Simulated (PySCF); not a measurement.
A series of derivatives of C[O+](C)[AlH3-]

Parent skeleton `[CH3:1][O+:2]([CH3:3])[AlH3-:4]`; one hydrogen on atom 4 is replaced by X. Hydrogens on one atom are averaged.

PySCF calculation with shieldings: GIAO PBE0/pcSseg-1 and PBE0-D3(BJ)/def2-SVP geometry; non-relativistic, rapidly exchanging positions averaged, gas phase, single conformer.

Shifts are taken against calculated references (same method and geometry level): TMS for $^{13}$C, $^{1}$H; $^{17}$O against H2O; $^{27}$Al vs AlH4-.

Parent (X = H): C1/C3 62.8, O2 -0.8, Al4 91.1, H(C1)/H(C3) 3.56, H(Al4) 4.19 ppm. Effects are Δδ = δ(X) − δ(H), positive for deshielding.

Task: Give Δδ (ppm) for X = tBu, OSiMe3, Ph, isopropenyl.

Result: 
| X | SMILES | C1/C3 | O2 | Al4 | H(C1)/H(C3) | H(Al4) |
| --- | --- | --- | --- | --- | --- | --- |
| tBu | C[O+](C)[AlH2-][C](C)(C)C | +1.1 | +4.9 | +14.8 | +0.09 | -0.08 |
| OSiMe3 | C[O+](C)[AlH2-][O][Si](C)(C)C | -3.4 | +6.2 | -47.7 | +0.06 | -0.27 |
| Ph | C[O+](C)[AlH2-][c]1ccccc1 | -0.1 | +1.6 | +4.5 | -0.14 | +0.34 |
| isopropenyl | C=[C](C)[AlH2-][O+](C)C | +0.3 | +2.9 | -2.5 | +0.01 | +0.06 |

Task: Which position responds most, and to which substituents?

Result: Al4: from -47.7 ppm with OSiMe3 to +14.8 ppm with tBu.

Experimental scales use liquid or dissolved standards, which lie at an offset from isolated H2O (liquid H2O: subtract about 36 ppm).

Cost: 5 timed runs behind this (PBE0/pcSseg-1 NMR shielding; inputs of 13 to 26 atoms) took 8.4 s to 2.1 min of wall time each (median 40 s), on one thread of various Arm Neoverse processors. The hosts were shared, so the times are rough.
